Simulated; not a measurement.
Polarisabilities and homonuclear dispersion coefficients (atomic units). Code: a radial shooting solver on a logarithmic mesh with Libxc functionals. Model: non-relativistic Kohn-Sham, LB94 model potential, spin-polarised, spherical densities, point nucleus; open shells are filled with parallel spins first (spin-orbit coupling, left out, can overturn this in heavy ions). Response by self-consistent Sternheimer equations with the Hartree and adiabatic LDA kernel. For heavy and open-shell atoms this level of theory can miss by tens of per cent. "Uncoupled" leaves out the induced potential. Quadrupole and octupole values are given only where no p, d or f shell is open. The Sternheimer factor gamma scales a distant field gradient at the nucleus by 1 - gamma.

species      configuration  alpha1 (bohr^3)  alpha1, uncoupled  alpha2 (bohr^5)  alpha3 (bohr^7)      C6    C8  Sternheimer gamma  recommended alpha1
Ar+           [Ne] 3s2 3p5            7.083              11.13                -                -   32.11     -                  -                   -
Se+      [Ar] 3d10 4s2 4p3            14.21              21.80                -                -   87.19     -                  -                   -
F3+           [He] 2s2 2p2           0.9498              1.390                -                -  0.8411     -                  -                   -
Sb       [Kr] 4d10 5s2 5p3            44.66              69.47                -                -   482.4     -                  -            43 +/- 2
Mo2+              [Kr] 4d4            9.416              13.34                -                -   50.37     -                  -                   -
Ag+              [Kr] 4d10            8.890              13.85            48.69            290.7   52.40  1067              -26.1                   -

Recommended values: Schwerdtfeger and Nagle, table of static dipole polarisabilities (2023 update), measured or computed.

Beside tabulated values, note that relativity, absent from the non-relativistic runs, is large for the heavy elements.

Run times: 6 timed runs behind this needed 0.21 to 1.3 s of wall time each (median 0.83 s), on one thread (processor not recorded).
